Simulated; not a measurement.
The numbers below are computed, except where a source is named.
O3+, 5 electrons, occupied as [He] 2s2 2p0.75 3d0.25 (fractional occupations, a model configuration).

Code: a radial shooting solver on a logarithmic mesh with Libxc functionals. Model: Dirac Kohn-Sham, BLYP, spin-unpolarised, spherical densities, finite nucleus; open shells fill j = l - 1/2 first; Fermi nuclear charge, rms radius 2.6991 fm.

Energy parts (eV):
| part | energy |
|---|---|
| total | -1927.105 |
| kinetic | 1927.010 |
| electron-nucleus | -4244.769 |
| Hartree | 570.875 |
| exchange-correlation | -180.222 |

Orbitals (lengths in bohr, moments of r in powers of bohr; r(max) is where P^2 peaks):
orbital,occ.,eigenvalue (eV),r(max),<r^2>,<r^4>
1s1/2,2,-592.7116,0.1290,0.05344,0.007448
2s1/2,2,-82.2037,0.7995,1.105,2.142
2p1/2,0.75,-68.1013,0.6908,1.003,2.041
2p3/2,0,-68.0355,0.6915,1.005,2.048
3d3/2,0.25,-19.0007,2.207,8.003,108.0
3d5/2,0,-18.9991,2.208,8.005,108.0

The highest occupied level is 3d3/2 at -19.001 eV. The configuration is held as typed, so some empty levels lie below it. The density falls to 0.001 e/bohr^3 at r = 2.79 bohr.

Run time: the calculation behind this took 0.1 s (wall time) on one thread (processor not recorded).
